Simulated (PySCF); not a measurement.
A series of derivatives of F[SiH2]S[SiH2]F

Parent skeleton `[F:1][SiH2:2][S:3][SiH2:4][F:5]`; one hydrogen on atom 2 is replaced by X. Hydrogens on one atom are averaged.

Computed data (PySCF): σ from GIAO-PBE0/pcSseg-1, GFN2-xTB geometry. Isolated molecule, no relativistic terms, single conformer.

Scale: CFCl3 for $^{19}$F (σ = 170.95 ppm); $^{29}$Si (σ = 349.16 ppm), $^{1}$H (σ = 31.72 ppm) vs TMS; CS2 for $^{33}$S (σ = 503.73 ppm) (reference shieldings calculated alike).

Parent (X = H): F1 -195.1, Si2 4.8, S3 -164.6, Si4 4.8, F5 -195.1, H(Si2) 5.67, H(Si4) 5.67 ppm. Effects are Δδ = δ(X) − δ(H), positive for deshielding.

(1) Give Δδ (ppm) for X = cPr, C2H5, ethynyl, SSiH3, CHF2, propynyl, allyl, CH3, cBu.

(2) Which position responds most, and to which substituents?

Answers

(1) 
| X | SMILES | F1 | Si2 | S3 | Si4 | F5 | H(Si2) | H(Si4) |
| --- | --- | --- | --- | --- | --- | --- | --- | --- |
| cPr | F[SiH2]S[Si@H](F)C1CC1 | +20.8 | +17.3 | +0.6 | +1.5 | -0.6 | -0.23 | +0.01 |
| C2H5 | CC[Si@H](F)S[SiH2]F | +8.9 | +19.4 | -6.8 | +1.4 | -0.9 | +0.01 | +0.00 |
| ethynyl | C#C[Si@H](F)S[SiH2]F | +24.6 | -22.0 | +18.5 | -1.8 | +8.0 | -0.20 | +0.01 |
| SSiH3 | F[SiH2]S[Si@H](F)S[SiH3] | +38.2 | +9.9 | -17.5 | +1.1 | -14.5 | +0.26 | -0.13 |
| CHF2 | F[SiH2]S[Si@H](F)C(F)F | -1.7 | +6.7 | -42.0 | +5.2 | +1.7 | -0.09 | +0.07 |
| propynyl | CC#C[Si@@H](F)S[SiH2]F | +33.7 | -22.9 | -13.8 | +5.6 | -13.9 | -0.29 | +0.19 |
| allyl | C=CC[Si@H](F)S[SiH2]F | +24.8 | +15.4 | -9.0 | +1.6 | -0.5 | -0.11 | +0.02 |
| CH3 | C[Si@@H](F)S[SiH2]F | +19.4 | +20.4 | -2.3 | +1.5 | -0.7 | +0.16 | +0.00 |
| cBu | F[SiH2]S[Si@@H](F)C1CCC1 | +1.1 | +11.5 | -15.8 | +2.3 | -1.7 | -0.11 | +0.00 |

(2) S3: from -42.0 ppm with CHF2 to +18.5 ppm with ethynyl.

Unscaled 19F shifts against computed CFCl3 carry errors that often reach 10 to 50 ppm.

Time and hardware: 10 timed runs behind this (PBE0/pcSseg-1 NMR shielding; inputs of 9 to 19 atoms) took 26 s to 2.4 min of wall time each (median 89 s), on one thread of Intel Xeon at 2.5 GHz. The hosts were shared, so the times are rough.
